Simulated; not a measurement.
Reactions of `O=C[SiH2]CS`.

Gas-phase electronic energies from the program, PBE0-D4/def2-TZVP geometries. CBS: MP2 limit from def2 TZ/QZ plus the TZ coupled-cluster correction, frozen cores. This one scheme is used for every species. DFT in def2-TZVPP. def2 core potentials past Kr. For In, Sb, Te outer-core shells are correlated without core-valence functions, which leaves a few kJ/mol of doubt a bond. One conformer a species, not always the lowest.

| reaction | ωB97X-V (kJ/mol) | PBE0-D4 (kJ/mol) | CCSD(T)/CBS(def2) (kJ/mol) |
| --- | --- | --- | --- |
| `O=C[SiH2]CS` + `F[CH2][InH2]` → `O=C[SiH2][CH2][InH2]` + `FCS` | -45 | -47 | -50 |
| `O=C[SiH2]CS` + `C[SiH](O)F` → `C[SiH2]C=O` + `O[SiH](F)CS` | 3 | 3 | 4 |
| `O=C[SiH2]CS` + `[SbH2][TeH]` → `SC[SiH2][SbH2]` + `O=C[TeH]` | 34 | 22 | 31 |
| `O=C[SiH2]CS` → `[SiH3]C1(S)CO1` | 86 | 85 | 95 |
| `O=C[SiH2]CS` + `OC[SiH](O)S` → `SC[SiH2]S` + `O=C[SiH](O)CO` | 3 | 2 | 2 |
| `O=C[SiH2]CS` + `F[SiH3]` → `O=C[SiH2][SiH2]F` + CH₃SH | 4 | -2 | 8 |
| `O=C[SiH2]CS` + `CC` → `CC[SiH2]CS` + `C=O` | -5 | -4 | -7 |
| `O=C[SiH2]CS` + `CC(N)O` → `CC(O)NC=O` + `[SiH3]CS` | -64 | -67 | -54 |
| `O=C[SiH2]CS` + `N#CO` → `N#COC=O` + `[SiH3]CS` | -19 | -16 | -13 |
| `O=C[SiH2]CS` + `COC(O)S` → `CO[SiH2]CS` + `O=CC(O)S` | -155 | -157 | -160 |

Largest T1 diagnostic: 0.017, for `N#COC=O`.

Wall-clock times of runs on species here (4 to 15 atoms): PBE0-D4/def2-TZVPP single point (28 runs), 0.35 to 9.5 s each on 2 to 4 threads, plus one NVIDIA H100 GPU for 2 of the runs; PBE0-D4/def2-TZVP vibrational analysis (18 runs), 4 s to 3.5 min each on 2 to 4 threads. They ran on various AMD EPYC, Arm Neoverse and Intel Xeon processors (where recorded). Some hosts and some GPUs were shared, and the program was a development build.
